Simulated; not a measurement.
Basis-set extrapolation for C₃H₆Si (`C#CC[SiH3]`) (PBE0-D4/def2-TZVP geometry, frozen core). Multiplicity 1, RHF reference.

```json
{"": "HF", "def2-TZVPP": "-406.018041", "def2-QZVPP": "-406.032150"}
{"": "MP2 correlation", "def2-TZVPP": "-0.603065", "def2-QZVPP": "-0.642433"}
{"": "CCSD(T) correlation", "def2-TZVPP": "-0.671681", "def2-QZVPP": "not run"}
```

Energies in hartree. Use E(X) = E(∞) + A·exp(−7.88·√X) for Hartree–Fock and E(X) = E(∞) + B·X^(−2.97) for correlation, with X = 3 and 4, and add CCSD(T) minus MP2 of the smaller set to the MP2 limit.

What is the CCSD(T) energy at the basis-set limit?

HF limit: -406.032150 + (-0.014109) × 0.13774 = -406.03409. MP2 limit: -0.642433 + (-0.039368) × 0.74074 = -0.67159. Higher-order term: -0.671681 − (-0.603065) = -0.06862. Total: -406.77430 hartree, 53.1 kcal/mol below CCSD(T)/def2-TZVPP.

Wall times of runs on this molecule (10 atoms): PBE0-D4/def2-TZVPP single point, 2.4 s; PBE0-D4/def2-TZVP vibrational analysis, 1.9 min. They ran on 2 threads of AMD EPYC 9R14. The hosts were shared, so the times are rough. The program was a development build.
